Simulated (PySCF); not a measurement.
Series: substituted closo-dodecaborates B12X12(2-). Gas-phase values, no solvent. Each species was relaxed from one start; no search for lower structures was made at this level. In the def2 sets, heavy atoms carry core potentials.

Method: PBE-D3(BJ)/def2-SVPD // B3LYP-D3(BJ)/def2-SVP (PySCF 2.14.0). 

| species | HOMO (eV) |
|---|---|
| [B12Cl12]2- | -0.66 |
| [B12Br12]2- | -0.81 |
| [B12I12]2- | -0.27 |
| [B12(CN)12]2- | -3.29 |
| [B12(BO)12]2- | -3.61 |
